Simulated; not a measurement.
Species: the uranium ion U42+. Configuration: [Kr] 4d10 4f4. Calculated with a radial shooting solver on a logarithmic mesh with Libxc functionals: Dirac Kohn-Sham, PBE, spin-unpolarised, spherical densities, finite nucleus; open shells fill j = l - 1/2 first; Fermi nuclear charge, rms radius 5.8571 fm.

Unscreened Slater integrals over Kohn-Sham orbitals (eV). Large and small components are both included. Empty in this configuration: 4f7/2.

F0(4f5/2,4f5/2): 81.008
F2(4f5/2,4f5/2): 43.212
F4(4f5/2,4f5/2): 28.283
F0(4f5/2,4d5/2): 76.459
F2(4f5/2,4d5/2): 37.845
F4(4f5/2,4d5/2): 24.487
G1(4f5/2,4d5/2): 37.922
G3(4f5/2,4d5/2): 26.319
G5(4f5/2,4d5/2): 19.383
F0(4f5/2,4d3/2): 77.548
F2(4f5/2,4d3/2): 38.616
G1(4f5/2,4d3/2): 39.876
G3(4f5/2,4d3/2): 27.456
F0(4f5/2,4p3/2): 76.118
F2(4f5/2,4p3/2): 37.935
G2(4f5/2,4p3/2): 29.106
G4(4f5/2,4p3/2): 21.530
F0(4f5/2,4f7/2): 80.528
F2(4f5/2,4f7/2): 43.028
F4(4f5/2,4f7/2): 28.180
G2(4f5/2,4f7/2): 42.557
G4(4f5/2,4f7/2): 27.885
G6(4f5/2,4f7/2): 20.440
F0(4d5/2,4d5/2): 73.908
F2(4d5/2,4d5/2): 37.616
F4(4d5/2,4d5/2): 25.575
F0(4d5/2,4d3/2): 74.837
F2(4d5/2,4d3/2): 37.975
G2(4d5/2,4d3/2): 37.669
G4(4d5/2,4d3/2): 25.622
F0(4d5/2,4p3/2): 73.566
F2(4d5/2,4p3/2): 37.572
G1(4d5/2,4p3/2): 46.419
G3(4d5/2,4p3/2): 29.780
F0(4d5/2,4f7/2): 76.067
F2(4d5/2,4f7/2): 37.867
F4(4d5/2,4f7/2): 24.573
G1(4d5/2,4f7/2): 38.368
G3(4d5/2,4f7/2): 26.618
G5(4d5/2,4f7/2): 19.602
F0(4d3/2,4d3/2): 75.820
F2(4d3/2,4d3/2): 38.427
F0(4d3/2,4p3/2): 74.466
F2(4d3/2,4p3/2): 37.846
G1(4d3/2,4p3/2): 46.011
G3(4d3/2,4p3/2): 29.630
F0(4d3/2,4f7/2): 77.135
F2(4d3/2,4f7/2): 38.615
G3(4d3/2,4f7/2): 27.431
G5(4d3/2,4f7/2): 20.130
F0(4p3/2,4p3/2): 73.442
F2(4p3/2,4p3/2): 38.097
F0(4p3/2,4f7/2): 75.740
F2(4p3/2,4f7/2): 37.975
G2(4p3/2,4f7/2): 29.428
G4(4p3/2,4f7/2): 21.749
F0(4f7/2,4f7/2): 80.060
F2(4f7/2,4f7/2): 42.860
F4(4f7/2,4f7/2): 28.090
F6(4f7/2,4f7/2): 20.593

Cost: the calculation behind this took 0.14 s (wall time) on one thread (processor not recorded).
